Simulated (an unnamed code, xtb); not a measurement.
## Ligand exchange: C3H7F + KNH2 → C3H9N + KF

Species: C3H7F (2-fluoropropane) `CC(C)F`, singlet; KNH2 `[NH2][K]`, singlet; C3H9N (isopropylamine) `CC(C)N`, singlet; KF, singlet. The partners trade F for NH2: C–F and K–NH2 bonds give way to C–NH2 and K–F.

Shapes, held fixed at every level: PBE0-D4/def2-TZVP. Flexible molecules stand in one conformer, not always the lowest. Programs: unnamed code, xtb 6.7.1, xtb 6.7.1 later snapshot. The zero-point and thermal change to 298 K, harmonic and unscaled (PBE0-D4/def2-TZVP), is +9.0 kJ/mol.

**Question.** Estimate ΔH(298 K) of this reaction.

**Answer.** The highest level, CCSD(T)/def2-TZVPP, gives ΔH(298 K) = -142.6 kJ/mol; the levels span -154.0 to -77.1. GFN0-xTB strays far from the other rows. The column of differences is taken from that level and isn't an error. No measured value is set beside it here. Correlated rows may include outer-core shells of K, which these sets cover unevenly.

```
                level                   kind  ΔH(298 K) (kJ/mol)  less CCSD(T)/def2-TZVPP
             GFN0-xTB         semi-empirical               -77.1                    +65.5
        HF/def2-TZVPP           Hartree–Fock              -141.0                     +1.6
 r2SCAN-D4/def2-TZVPP               meta-GGA              -144.7                     -2.1
r2SCAN0-D4/def2-TZVPP          global hybrid              -148.2                     -5.6
    B2PLYP/def2-TZVPP          double hybrid              -144.4                     -1.8
       MP2/def2-TZVPP    perturbation theory              -150.6                     -8.0
        CCSD/def2-SVP  coupled cluster or CI              -154.0                    -11.4
   CCSD(T)/def2-TZVPP  coupled cluster or CI              -142.6                      0.0
```

Timing: runs on various Arm Neoverse and Intel Xeon processors (where recorded). Of these: PBE0-D4/def2-TZVP vibrational analysis in the unnamed code (4 runs, 2 to 13 atoms), 3.5 s to 2 min each on 2 to 4 threads. Some hosts were shared, and the unnamed code was a development build.
